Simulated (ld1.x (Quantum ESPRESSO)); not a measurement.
An all-electron radial function and its pseudo partner (Th (Z = 90))

Columns: radius, all-electron u(r) and pseudo u(r) of the 6d shell (level -3.21 eV) of thorium in the configuration [Rn] 5f0 6d2 7s2 7p0; LDA (PZ), scalar-relativistic, TM scheme, ld1.x (Quantum ESPRESSO) 7.5.

```csv
r (bohr),all-electron,pseudo
0.200,-0.0979,-0.0018
0.400,-0.0519,-0.0138
0.600,0.2361,-0.0440
0.800,0.2704,-0.0962
1.000,0.1246,-0.1692
1.200,-0.0751,-0.2569
1.400,-0.2601,-0.3500
1.600,-0.4056,-0.4381
1.800,-0.5080,-0.5126
2.000,-0.5724,-0.5676
2.200,-0.6068,-0.6015
2.400,-0.6186,-0.6155
2.600,-0.6143,-0.6131
2.800,-0.5988,-0.5986
3.000,-0.5760,-0.5761
3.200,-0.5486,-0.5487
3.400,-0.5185,-0.5185
3.600,-0.4872,-0.4872
3.800,-0.4556,-0.4556
4.000,-0.4243,-0.4243
4.200,-0.3940,-0.3940
4.400,-0.3648,-0.3648
4.600,-0.3369,-0.3369
4.800,-0.3106,-0.3106
5.000,-0.2857,-0.2857
5.200,-0.2624,-0.2624
```

Question: How many radial nodes do the two functions have?

Answer: The all-electron 6d function has n − l − 1 = 3 (the table is too coarse to show those close to the nucleus); the pseudo-wave has 0, since the states of the same l below it are removed with the core.

Question: Is the pseudo-wave norm-conserving?

Answer: Yes: the TM scheme keeps the norm inside the radius equal to the all-electron one, which fixes the energy derivative of the logarithmic derivative at the level.

Run time: the run behind this took 3.2 s (wall time) on one thread (processor not recorded).
